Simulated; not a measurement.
Values are calculated unless marked as measured or tabulated.
Problem. Es I, configuration [Rn] 5f11 7s1 7p1 (not the ground configuration). Level of theory: Dirac Kohn-Sham, BLYP, spin-unpolarised, spherical densities, finite nucleus; open shells are shared between the two j in proportion to 2j + 1; Fermi nuclear charge, rms radius 5.85 fm (estimated from 0.836 A^(1/3) + 0.57 fm) (a radial shooting solver on a logarithmic mesh with Libxc functionals). Some entries of the table are withheld. Estimate them.

| orbital | occ. | eigenvalue (hartree) | r(max) (bohr) |
|---|---|---|---|
| 1s1/2 | 2 | -5093.426 | 0.007067 |
| 2s1/2 | 2 | -978.8707 | 0.04325 |
| 2p1/2 | 2 | -947.7888 | 0.03013 |
| 2p3/2 | 4 | -743.8215 | 0.04002 |
| 3s1/2 | 2 | -252.7586 | 0.1226 |
| 3p1/2 | 2 | -238.2228 | 0.1129 |
| 3p3/2 | 4 | -190.3304 | 0.1323 |
| 3d3/2 | 4 | (1) | 0.1011 |
| 3d5/2 | 6 | (2) | 0.1062 |
| 4s1/2 | 2 | -67.04964 | 0.2719 |
| 4p1/2 | 2 | (3) | 0.2670 |
| 4p3/2 | 4 | (4) | 0.3039 |
| 4d3/2 | 4 | -36.61838 | 0.2906 |
| 4d5/2 | 6 | -34.30794 | 0.3008 |
| 4f5/2 | 6 | -20.17677 | 0.2515 |
| 4f7/2 | 8 | -19.53922 | 0.2559 |
| 5s1/2 | 2 | -15.35307 | 0.5544 |
| 5p1/2 | 2 | -12.56883 | 0.5658 |
| 5p3/2 | 4 | -9.24431 | 0.6395 |
| 5d3/2 | 4 | -5.16063 | 0.6783 |
| 5d5/2 | 6 | -4.66776 | 0.7015 |
| 6s1/2 | 2 | -2.17562 | 1.166 |
| 6p1/2 | 2 | -1.35387 | 1.264 |
| 6p3/2 | 4 | -0.84885 | 1.484 |
| 5f5/2 | 4.71429 | -0.25636 | 0.8399 |
| 5f7/2 | 6.28571 | -0.19082 | 0.8580 |
| 7s1/2 | 1 | (5) | 3.141 |
| 7p1/2 | 0.333333 | -0.07548 | 4.109 |
| 7p3/2 | 0.666667 | -0.04931 | 5.093 |

Solution. 
(1) 3d3/2 eigenvalue (hartree): -167.3519
(2) 3d5/2 eigenvalue (hartree): -158.0770
(3) 4p1/2 eigenvalue (hartree): -60.28229
(4) 4p3/2 eigenvalue (hartree): -47.34128
(5) 7s1/2 eigenvalue (hartree): -0.18648

Cost: the run behind this needed 0.27 s (wall time) on one thread of Intel Xeon Platinum 8488C. The host was shared with other jobs, which can slow a run.
